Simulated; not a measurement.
Values are calculated unless marked as measured or tabulated.
Species: Cl III. Configuration: [He] 2s2 2p4 3s2 3p3 4p2 (not the ground configuration).

Code: a radial shooting solver on a logarithmic mesh with Libxc functionals. Model: scalar-relativistic Kohn-Sham, AM05, spin-unpolarised, spherical densities, finite nucleus; Fermi nuclear charge, rms radius 3.3654 fm.

Energy parts (hartree):
| part | energy |
|---|---|
| total | -440.98940 |
| kinetic | 442.89907 |
| electron-nucleus | -1017.68402 |
| Hartree | 157.10368 |
| exchange-correlation | -23.30812 |

Orbitals (lengths in bohr, moments of r in powers of bohr):
orbital  occ.  eigenvalue (hartree)      <r^4>
1s          2             -105.5997  0.0003199
2s          2             -12.73907    0.08110
2p          4             -10.70262    0.06631
3s          2              -2.44047      4.991
3p          3              -1.90103      6.485
4p          2              -0.54818      258.6

The highest occupied level is 4p at -14.917 eV. The density falls to 0.001 e/bohr^3 at r = 4.81 bohr. Summed over all electrons, <r^2> = 37.50 bohr^2, which gives a Langevin (diamagnetic) susceptibility term of -29.7 x 10^-6 cm^3/mol.

The run behind this took 0.08 s on one thread (processor not recorded).
